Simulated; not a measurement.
Two isomers of C2H7ClGe: A = `[CH3][GeH2][CH2]Cl`, B = `[CH3][GeH]([CH3])[Cl]`.

Gas-phase electronic energies from the program, PBE0-D4/def2-TZVP geometries. CCSD(T)/CBS adds triple-zeta CCSD(T) − MP2 to the extrapolated MP2 energy (def2 sets, frozen cores). DFT in def2-TZVPP. B3LYP here is the variant with VWN-RPA as its local correlation; programs differ in this. For Ge outer-core shells are correlated without core-valence functions, which leaves a few kJ/mol of doubt a bond. Scalar relativity is left out up to krypton. One conformer a species, not always the lowest.

A:

Z-matrix (Å, degrees):
```
C
Ge 1 1.947
H 1 1.091 2 110.5
H 1 1.091 2 110.3 3 -120.2
H 1 1.090 2 109.6 3 120.0
C 2 1.970 1 109.5 3 -176.5
H 2 1.544 1 111.2 3 64.9
H 2 1.539 1 111.3 3 -57.1
Cl 6 1.784 2 110.5 1 57.5
H 6 1.089 2 111.5 1 177.0
H 6 1.090 2 111.2 1 -61.6
```

B:

Z-matrix (Å, degrees):
```
C
Ge 1 1.942
H 1 1.091 2 109.8
H 1 1.092 2 110.1 3 -119.9
H 1 1.090 2 110.2 3 119.9
C 2 1.942 1 113.3 3 56.2
Cl 2 2.173 1 106.7 3 -60.9
H 2 1.540 1 112.0 3 -175.8
H 6 1.092 2 110.1 1 63.9
H 6 1.090 2 109.8 1 -56.0
H 6 1.090 2 110.2 1 -176.0
```

(1) Which isomer does CCSD(T)/CBS put lower? Give the gap. (Estimate.)

(2) Give E(B) − E(A) in kJ/mol with CCSD/def2-TZVPP, HF/def2-TZVPP, PBE0-D4, PBE-D4, MP2/def2-TZVPP, B3LYP, CCSD(T)/def2-TZVPP. (Best estimate.)

Largest T1 diagnostic: 0.010.

Results:

(1) The calculation gave: B, by 161.2 kJ/mol.

(2) The calculation gave: CCSD/def2-TZVPP -164.4, HF/def2-TZVPP -174.4, PBE0-D4 -162.3, PBE-D4 -156.7, MP2/def2-TZVPP -168.1, B3LYP -162.5, CCSD(T)/def2-TZVPP -162.6. None reverses the order clearly.

From PBE to PBE0 (25 % exact exchange), in def2-TZVPP and without D4, E(B) − E(A) moves by −5.5 kJ/mol. In def2-TZVPP, CCSD(T) changes the Hartree–Fock value by +11.8 kJ/mol (the triples alone add +1.8 kJ/mol) and MP2 changes it by +6.3 kJ/mol.

Wall times of runs on species here (11 atoms): PBE-D4/def2-TZVPP single point (2 runs), 2.4 to 3.8 s each; PBE0-D4/def2-TZVPP single point (2 runs), 3.1 to 5.5 s each; PBE0-D4/def2-TZVP relaxation (2 runs), 15 to 30 s each; PBE0-D4/def2-TZVP vibrational analysis, 2.3 min; CCSD(T)/def2-TZVPP single point (2 runs), 2.7 to 3.2 min each. They ran on 4 threads of Arm Neoverse V1 or Arm Neoverse V2. The hosts were shared, and the program was a development build.
